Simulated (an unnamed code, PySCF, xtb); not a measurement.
Reaction 2 R1 → P1, each structure at its B3LYP-D3(BJ)/def2-SVP stationary point, reached from a drawn start (curvature not checked).
P1: C16H16O2 (SMILES c1ccc(OC2CCC2Oc2ccccc2)cc1), charge 0, multiplicity 1.
R1, C8H8O (SMILES C=COc1ccccc1) (charge 0, multiplicity 1):
```xyz
17

C      3.35673    -1.08434     0.33126
C      2.17329    -0.77291    -0.19824
O      1.48250     0.33980     0.18140
C      0.11820     0.36283     0.06938
C     -0.47939     1.61970    -0.08869
C     -1.86657     1.71721    -0.18282
C     -2.66486     0.56862    -0.12585
C     -2.06082    -0.67946     0.03768
C     -0.67086    -0.79178     0.14292
H      3.91253    -1.94101    -0.05122
H      3.79169    -0.48370     1.13285
H      1.70631    -1.35651    -1.00065
H      0.16270     2.50086    -0.13704
H     -2.32885     2.69941    -0.30734
H     -3.75114     0.64861    -0.20345
H     -2.67481    -1.58148     0.09654
H     -0.20655    -1.76596     0.30336
```

P less R. No zero-point or thermal terms. One arrangement of each flexible species, with no search for the lowest.

Frozen-core correlation throughout.

Codes used: the unnamed code with Gaussian orbitals; PySCF for the D3/D4 terms; xtb for the GFN methods. No computed number here is a measurement.

```
level                  reaction energy (kJ/mol)
---------------------  ------------------------
GFN1-xTB                                 -179.8
HF/cc-pVDZ                                -81.3
PBE/def2-TZVPP                            -87.2
PBE-D3(BJ)/def2-TZVPP                    -105.3
B3LYP/def2-TZVPP                          -55.7
PBE0/def2-TZVPP                          -111.8
MP2/cc-pVTZ                                 [?]
SCS-MP2/cc-pVDZ                             [?]
SCS-MP2/cc-pVTZ                             [?]
```

Q: Some entries are withheld; supply them.

A: 
- MP2/cc-pVTZ, reaction energy (kJ/mol): -128.6
- SCS-MP2/cc-pVDZ, reaction energy (kJ/mol): -120.5
- SCS-MP2/cc-pVTZ, reaction energy (kJ/mol): -111.0
